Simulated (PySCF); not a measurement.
One of the candidates below gave these computed data.

All candidates are C7H14SSi.

| technique | computed result |
| --- | --- |
| Polarisability | 130.7 au [wB97X-D/def2-SVPD] |
| UV, strongest line | among the 10 lowest singlet transitions: S10 at 7.72 eV (160 nm, f = 0.213) [TDDFT wB97X-D/def2-SVPD] |
| UV, first state | lowest singlet excitation: 5.58 eV (222 nm, f = 0.010) [TDDFT wB97X-D/def2-SVPD] |
| 1H NMR | chemical shifts (computed TMS as zero) by class: 4.88 (2 H), 2.43 (1 H), 2.34 (2 H), 1.07 (9 H) ppm [GIAO PBE0/pcSseg-1] |
| Valence photoelectron | vertical ionisation energy: 8.87 eV [ΔSCF wB97X-D/def2-SVPD] |
| Rotational structure | rotational constants A, B, C: 1.866, 0.624, 0.539 GHz [PBE0-D3(BJ)/def2-SVP] |
| 13C NMR | chemical shifts (computed TMS as zero) by class: 105.1 (1 C), 84.8 (1 C), 47.9 (1 C), 32.4 (1 C), 30.4 (3 C) ppm [GIAO PBE0/pcSseg-1] |
| Dipole | 1.84 D [wB97X-D/def2-SVPD] |
| NMR, other nuclei | isotropic shieldings of nuclei other than C and H, by class: 404 (1 Si), 678 (1 S) ppm [GIAO PBE0/pcSseg-1] |
| Triplet | lowest triplet excitation (Tamm–Dancoff): 4.93 eV [TDA wB97X-D/def2-SVPD] |

Gas-phase values; electronic properties from PySCF, density fitting. Levels stand in brackets. The structure is a single PBE0-D3(BJ)/def2-SVP conformer in the gas phase; no vibrational or solvent corrections. NMR values are class means; diastereotopic atoms form classes of their own.

**Question.** Which candidate is it?
A. `[SiH3]S[C@H]1C[C@H]2C[C@H](C2)C1`
B. `C#C[SiH2]SCC(C)(C)C`
C. `[SiH3]S[C@@H]1C[C@H]2CCC[C@H]21`
D. `[SiH3]S[C@@H]1CC12CCCC2`

**Answer.** B. It is `C#C[SiH2]SCC(C)(C)C`. Numbering: `[CH:1]#[C:2][SiH2:3][S:4][CH2:5][C:6]([CH3:7])([CH3:8])[CH3:9]`. Its formula, C7H14SSi, gives 2 degrees of unsaturation: 0 rings and 2 π bonds in the structure found. 7 carbons fall into 5 classes; from least to most shielded: terminal alkyne carbon [C1] (105.1 ppm), alkyne carbon [C2] (84.8 ppm), sp3 carbon bound to sulfur [C5] (47.9 ppm), quaternary sp3 carbon [C6] (32.4 ppm), methyl carbon [C7/C8/C9] (30.4 ppm, 3 C, up to 4.5 ppm apart in this geometry). Hydrogen classes from least to most shielded: 2 H on an SiH2 silicon, Si3 (4.88 ppm), 1 H on a terminal alkyne carbon, C1 (2.43 ppm), 2 H on an sp3 carbon bound to sulfur, C5 (2.34 ppm), 9 H on 3 methyl carbons, C7/C8/C9 (1.07 ppm, a mean of values up to 1.1 ppm apart in this geometry). The other shieldings belong to: 404 ppm, SiH2 silicon [Si3]; 678 ppm, sulfur bonded to C and Si [S4]. The first electron is taken from the HOMO, whose largest Löwdin shares are 0.70 on the sulfur bonded to C and Si, 0.10 on the sp3 carbon bound to sulfur and 0.08 on the SiH2 silicon. The optimised geometry has point group C1 and is an asymmetric top.

The others, at the same levels:
- `[SiH3]S[C@@H]1CC12CCCC2` fails: it has 7 carbon classes against 5; its computed 13C shifts are 40.3 (1 C), 32.0 (1 C), 30.7 (1 C), 29.4 (1 C), 28.2 (1 C), 27.8 (1 C), 19.6 (1 C) ppm, 1H shifts are 4.45 (3 H), 1.83 (1 H), 1.79 (1 H), 1.76 (1 H), 1.66 (1 H), 1.58 (1 H), 1.47 (1 H), 1.46 (1 H), 1.33 (1 H), 1.12 (1 H), 0.79 (1 H), 0.43 (1 H) ppm and lowest singlet excitation is 5.78 eV (215 nm, f = 0.005) (against 5.58 eV).
- `[SiH3]S[C@@H]1C[C@H]2CCC[C@H]21` fails: it has 7 carbon classes against 5; its computed 13C shifts are 51.5 (1 C), 43.3 (1 C), 35.9 (1 C), 35.4 (1 C), 34.7 (1 C), 34.6 (1 C), 27.0 (1 C) ppm, 1H shifts are 4.48 (3 H), 2.61 (1 H), 2.42 (1 H), 2.42 (1 H), 2.16 (1 H), 1.87 (1 H), 1.68 (1 H), 1.61 (1 H), 1.42 (1 H), 1.41 (1 H), 1.39 (1 H), 1.39 (1 H) ppm and lowest triplet excitation (Tamm–Dancoff) is 5.30 eV (against 4.93 eV).
- `[SiH3]S[C@H]1C[C@H]2C[C@H](C2)C1` fails: its computed 13C shifts are 42.2 (2 C), 41.4 (1 C), 39.8 (1 C), 36.0 (2 C), 28.1 (1 C) ppm, 1H shifts are 4.60 (3 H), 2.97 (1 H), 2.22 (2 H), 2.13 (2 H), 2.11 (1 H), 1.77 (1 H), 1.63 (2 H), 1.61 (1 H), 1.08 (1 H) ppm and lowest triplet excitation (Tamm–Dancoff) is 5.36 eV (against 4.93 eV).

Each candidate is one conformer, not necessarily the lowest. Dipoles, sizes and rotational constants follow the conformer. The torsions of the flexible species, by atom-mapped SMILES:
- `[CH:1]#[C:2][SiH2:3][S:4][CH2:5][C:6]([CH3:7])([CH3:8])[CH3:9]`: C2–Si3–S4–C5 59°, Si3–S4–C5–C6 -173°, S4–C5–C6–C7 -179°

The conformers of `[SiH3]S[C@@H]1CC12CCCC2`, `[SiH3]S[C@@H]1C[C@H]2CCC[C@H]21` and `[SiH3]S[C@H]1C[C@H]2C[C@H](C2)C1` aren't listed.

Wall time of the runs with 23 atoms in the input: PBE0/pcSseg-1 NMR shielding (4 runs), 44 s to 1.8 min each; PBE0-D3(BJ)/def2-SVP geometry optimisation, 4.4 min; TDDFT wB97X-D/def2-SVPD (4 runs), 2.9 to 6.5 min each. They ran on one thread of various Arm Neoverse processors. Each time covers all that its run computed. The hosts were shared with other jobs.
